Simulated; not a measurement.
`CNB[SiH2]C` + HCl → `CNBCl` + `C[SiH3]` at 298.15 K and 1 bar (cleavage of the B–Si bond).

Gas-phase electronic energies from the program, PBE0-D4/def2-TZVP geometries. CBS: MP2 limit from def2 TZ/QZ plus the TZ coupled-cluster correction, frozen cores. This one scheme is used for every species. Each species was taken in one conformer, which may not be the lowest.

```json
{"species": "`CNB[SiH2]C`", "CCSD(T)/CBS energy (Eh)": "-450.73366", "H − E (kJ/mol)": "345.3", "S (J/(mol·K))": "366.7"}
{"species": "HCl", "CCSD(T)/CBS energy (Eh)": "-460.38127", "H − E (kJ/mol)": "26.6", "S (J/(mol·K))": "186.8"}
{"species": "`CNBCl`", "CCSD(T)/CBS energy (Eh)": "-580.41629", "H − E (kJ/mol)": "199.5", "S (J/(mol·K))": "302.3"}
{"species": "`C[SiH3]`", "CCSD(T)/CBS energy (Eh)": "-330.73916", "H − E (kJ/mol)": "173.3", "S (J/(mol·K))": "255.5"}
```

H − E and S are ideal-gas, rigid-rotor, harmonic terms from PBE0-D4/def2-TZVP, for one conformer and one mirror image of each species. 1 Eh = 2625.50 kJ/mol, R = 8.31446 J/(mol·K).

Question: By hand: ΔE, ΔH, ΔS and ΔG.

Answer: ΔE = (-580.41629) + (-330.73916) − (-450.73366) − (-460.38127) = -0.04052 Eh = -106.4 kJ/mol. Δ(H − E) = 199.5 + 173.3 − 345.3 − 26.6 = 0.9, so ΔH = -105.5 kJ/mol. ΔS = 302.3 + 255.5 − 366.7 − 186.8 = 4.3 J/(mol·K). ΔG = -105.5 − 298.15 × (4.3)/1000 = -106.8 kJ/mol.

Question: By hand: the equilibrium constant, and the temperature at which ΔG would vanish if ΔH and ΔS stayed fixed.

Answer: log₁₀ K = −ΔG/(RT ln 10) = 18.7. ΔH and −TΔS have one sign here, so there is no such temperature. One of them is within its doubt of zero, so this could turn.

The number of gas molecules stays the same, so ΔS is small and ΔH decides. A doubt of 5 kJ/mol in ΔE shifts log₁₀ K by 0.9 here. Other conformers and mirror images would add mixing entropy, several J/(mol·K) or more a flexible species. These are equilibria of isolated gas molecules and say nothing of rates. Largest T1 diagnostic: 0.013 (customary marks: 0.02 for closed shells, 0.045 for open ones).

Wall-clock times of runs on species here (2 to 15 atoms): PBE0-D4/def2-TZVP relaxation (4 runs), 0.65 to 27 s each; PBE0-D4/def2-TZVP vibrational analysis (4 runs), 1.5 s to 2.9 min each. They ran on 2 to 4 threads of Arm Neoverse V2 or Intel Xeon Platinum 8581C (where recorded). Some hosts were shared, so the times are rough. The program was a development build.
